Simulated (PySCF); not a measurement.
# Radial density of At(79+) (astatine, charge +79)

MN15, [He] 2s2 2p2, high-spin 3P determinant. Calculation: PySCF 2.14, in an even-tempered Gaussian basis (18 s from 63 bohr⁻², ratio 2.2; 13 p from 82 bohr⁻², ratio 2.2; 5 d from 300 bohr⁻², ratio 2.4; 5 f from 450 bohr⁻², ratio 2.4; 4 g from 680 bohr⁻², ratio 2.4); the spin-free X2C one-electron Hamiltonian (Gaussian nucleus).

```tsv
r (bohr)	4πr²ρ (e/bohr)	4πr²(ρα − ρβ)
0.0127	101.9	5.5373
0.0214	62.20	16.8642
0.0360	61.34	31.7752
0.0605	59.95	26.9346
0.102	13.93	5.9939
0.171	0.2743	0.1284
0.288	0.0001200	0.0001
```

Densities and radii are taken from the X2C orbitals without a picture-change correction, which distorts them close to the nucleus.

Spin-orbit coupling is strong in this species (close to jj coupling), so the high-spin LS determinant is a model state, not a physical level.
